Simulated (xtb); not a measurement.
Input for xtb:
```
$ xtb mol.xyz --gfn 2 --uhf 1 --alpb ch2cl2 --json

# file mol.xyz
1

F      0.00000000     0.00000000     0.00000000
```

**Question.** Predict the total energy from GFN2-xTB with ALPB(ch2cl2).

**Answer.** -125.6000 eV (valence electrons only, with the 2p electrons spread evenly at 1.67 per orbital)
